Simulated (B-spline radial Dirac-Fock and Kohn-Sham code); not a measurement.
**Fr⁺: scattering cross sections and density moments**

System: Fr⁺ in the configuration [Xe] 4f14 5d10 6s2 6p6.

Level of theory: relativistic Hartree-Fock (Dirac-Fock) wave functions, averaged over the configuration; a B-spline atomic structure program.

* Sum of ⟨r⟩: 49.60 bohr
* Sum of ⟨r²⟩: 65.64 bohr²
* Sum of ⟨1/r⟩: 712.87 per bohr
* Langevin diamagnetic susceptibility: -52.0 × 10⁻⁶ cm³/mol
* Lamb shielding (α²/3)Σ⟨1/r⟩: 12650 ppm

Coherent scattering is the Thomson cross section weighted by f₀², without anomalous dispersion; incoherent scattering is Klein-Nishina weighted by S. The Lamb formula is the non-relativistic shielding expression. Electron correlation is left out.

```
hν (keV)  coherent (b)  incoherent (b)  incoherent per electron (b)
       1          4752          0.9943                       0.0116
 17.4793          1094           22.73                        0.264
      20         929.0           24.34                        0.283
      50         262.8           33.69                        0.392
     100         85.74           35.42                        0.412
     200         25.43           32.18                        0.374
     500         4.684           24.20                        0.281
    1000         1.231           17.96                        0.209
```

Incoherent scattering overtakes coherent scattering between 100 and 200 keV.

Values without a named source are computed, but for edge energies of neutral atoms, which are taken from tables.
